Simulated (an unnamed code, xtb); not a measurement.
Final energies of Si(OEt)4, multiplicity 1 in kcal/mol relative to the start "reference geometry (rough xTB geometry)", each level at its own relaxed geometry (xtb for GFN2-xTB, else the unnamed code in def2-SVP; the unnamed code runs restricted). A star marks a level that ends at another structure (bonds, symmetry or shape) than PBE0. These are local relaxations, not a global search.

The structure taken as zero, at PBE0/def2-SVP:

```xyz
33

C     -0.5308    -1.9751     3.4032
C      0.0181    -0.8209     2.5976
O     -0.1274    -1.0942     1.2205
Si     0.0004     0.0000     0.0000
O     -0.5854    -0.7300    -1.3516
C     -1.7573    -1.5129    -1.4295
C     -1.7553    -2.2996    -2.7193
O     -0.8183     1.3420     0.4817
C     -0.7643     2.6113    -0.1331
C     -1.3466     3.6493     0.7975
O      1.5325     0.4825    -0.3504
C      2.5050    -0.2777    -1.0350
C      3.6310     0.6254    -1.4812
H     -0.4101    -1.7882     4.4811
H     -0.0051    -2.9083     3.1510
H     -1.6014    -2.1192     3.1933
H      1.0871    -0.6661     2.8354
H     -0.5088     0.1154     2.8543
H     -1.8149    -2.1933    -0.5613
H     -2.6467    -0.8569    -1.3861
H     -1.7008    -1.6233    -3.5856
H     -2.6710    -2.9039    -2.8068
H     -0.8878    -2.9755    -2.7592
H     -1.3327     2.5901    -1.0817
H      0.2806     2.8629    -0.3881
H     -1.3293     4.6448     0.3281
H     -0.7704     3.6966     1.7338
H     -2.3886     3.4021     1.0503
H      2.0464    -0.7826    -1.9039
H      2.8949    -1.0701    -0.3690
H      4.0912     1.1271    -0.6167
H      4.4090     0.0472    -2.0026
H      3.2568     1.4011    -2.1663
```
Charge 0, spin multiplicity 1.

Some of these ends are very flat (a mode under 20 cm⁻¹), so their symmetry is not resolved and earns no star.

```json
[
 {"start": "ligands placed rigidly round Si4: trigonal monopyramidal", "ends at PBE0 as": "same bonds, tetrahedral (S4); against the zero: nearly the same geometry", "GFN2-xTB": "-1.4*", "PBE": "0.0", "PBE0": "0.0"},
 {"start": "ligands placed rigidly round Si4: tetrahedral", "ends at PBE0 as": "same bonds, tetrahedral (C1); against the zero: another conformation or arrangement", "GFN2-xTB": "-3.1*", "PBE": "0.0", "PBE0": "0.0"},
 {"start": "reference geometry (rough xTB geometry)", "ends at PBE0 as": "same bonds, tetrahedral (S4)", "GFN2-xTB": "0.0", "PBE": "0.0", "PBE0": "0.0"}
]
```

* ligands placed rigidly round Si4: trigonal monopyramidal, GFN2-xTB: same bonds, four-coordinate with largest angles of 118° and 117° (C1); against PBE0: another conformation, C–C–O–Si torsions 69/155/161° against 165°.
* ligands placed rigidly round Si4: tetrahedral, GFN2-xTB: same bonds, tetrahedral (C1); against PBE0: another conformation, C–C–O–Si torsions 67/79/81/171° against 163/165/166/167°.
